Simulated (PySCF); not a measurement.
Species: C₄H₃NO₂S.
Cartesian coordinates in Å at the PBE0-D3(BJ)/def2-SVP level; atoms count from 1:
```xyz
11
C4H3NO2S angstrom
O      2.430    1.473   -0.798
N      2.009    0.349   -0.613
O      2.636   -0.678   -0.747
C      0.638    0.234   -0.203
C     -0.036   -0.928    0.078
C     -1.375   -0.659    0.449
C     -1.662    0.687    0.432
S     -0.322    1.649   -0.025
H      0.436   -1.908    0.013
H     -2.103   -1.425    0.719
H     -2.611    1.166    0.670
```

Computed, not measured: PBE0-D3(BJ)/def2-SVP geometry optimisation, gas phase (PySCF).

Take the most abundant isotopes and a rigid rotor. 

Question: Give the principal moments of inertia and the rotational constants in MHz.

Answer: Ia = 131.81, Ib = 330.76, Ic = 462.55 u·Å²; 505379 MHz·u·Å²/I gives A = 3834, B = 1528, C = 1093 MHz.

Question: What kind of rotor is it?

Answer: An asymmetric top. Ray's parameter κ = (2B − A − C)/(A − C) = -0.682; −1 is the prolate and +1 the oblate limit.

Question: Is it planar, by Δ = Ic − Ia − Ib?

Answer: Planar: Δ = Ic − Ia − Ib = -0.02 u·Å². For a rigid frame Δ = −2 Σ m c², so it vanishes when all atoms lie in the ab plane; here none is more than 0.02 Å from it.

Question: Where do the levels up to J = 4 lie, in MHz?

Answer: Above 0(0,0):
J = 1: 1(0,1) 2621, 1(1,1) 4927, 1(1,0) 5362
J = 2: 2(0,2) 7806, 2(1,2) 9732, 2(1,1) 11038, 2(2,1) 17957, 2(2,0) 18013
J = 3: 3(0,3) 15449, 3(1,3) 16908, 3(1,2) 19515, 3(2,2) 25818, 3(2,1) 26092, 3(3,1) 38470, 3(3,0) 38475
J = 4: 4(0,4) 25419, 4(1,4) 26420, 4(1,3) 30741, 4(2,3) 36257, 4(2,2) 37042, 4(3,2) 49052, 4(3,1) 49084, 4(4,1) 66630, 4(4,0) 66630
The levels of one J sum to (2J + 1)J(J + 1)(A + B + C)/3.

Question: Which lines would a microwave search look for?

Answer: The dipole components are |μa| = 4.60 D, |μb| = 0.92 D, |μc| = 0.00 D; the mirror of this Cs structure is the ab plane, so μc vanishes by symmetry (the 0.01 D computed is a residue) and there are no c-type lines. The squared components, which scale the intensities, stand as 1.00 : 0.04 (a : b). Some lines, for components of 0.1 D or more:

```csv
type,branch,"J(Ka,Kc)",MHz,lower level (cm⁻¹)
b,R,"3(1,2) ← 2(2,1)",1559,0.599
b,Q,"1(1,0) ← 1(0,1)",2741,0.087
b,R,"4(1,3) ← 3(2,2)",4923,0.861
a,R,"2(0,2) ← 1(0,1)",5185,0.087
b,Q,"4(2,2) ← 4(1,3)",6301,1.025
a,Q,"5(1,4) ← 5(1,5)",6406,1.275
a,R,"4(3,2) ← 3(3,1)",10582,1.283
a,R,"4(3,1) ← 3(3,0)",10609,1.283
b,R,"4(1,4) ← 3(0,3)",10971,0.515
a,R,"4(1,3) ← 3(1,2)",11226,0.651
b,Q,"5(3,2) ← 5(2,3)",11492,1.699
b,Q,"4(3,1) ← 4(2,2)",12041,1.236
a,R,"5(4,1) ← 4(4,0)",13229,2.223
a,R,"5(3,2) ← 4(3,1)",13344,1.637
a,R,"5(2,3) ← 4(2,2)",13894,1.236
b,R,"4(2,3) ← 3(1,2)",16741,0.651
b,Q,"4(4,0) ← 4(3,1)",17546,1.637
b,R,"4(2,2) ← 3(1,3)",20135,0.564
b,R,"3(3,0) ← 2(2,1)",20518,0.599
b,R,"4(3,2) ← 3(2,1)",22960,0.870
b,R,"5(3,3) ← 4(2,2)",25262,1.236
b,R,"5(3,2) ← 4(2,3)",26171,1.209
b,R,"4(4,1) ← 3(3,0)",28155,1.283
b,R,"5(4,2) ← 4(3,1)",30773,1.637
b,R,"5(5,1) ← 4(4,0)",35826,2.223
```

Question: Estimate the classical rotational partition function at 10 K, 25 K and 50 K.

Answer: Point group Cs, symmetry number σ = 1; q = (√π/σ)·√((kT/h)³/(ABC)), k/h = 20836.6 MHz/K: 2110 at 10 K, 8330 at 25 K, 23600 at 50 K.

Stationary, but not proved a minimum. Constants of a rigid frame at the computed geometry: no zero-point averaging, no centrifugal distortion. Quadrupole hyperfine structure (14N) is left out.

On Arm Neoverse V2, one thread, no GPU, shared host with 96 logical CPUs at a one-minute load of 39, this took 82 s of wall time and 0.55 GiB of memory at its peak. This is the geometry optimisation.
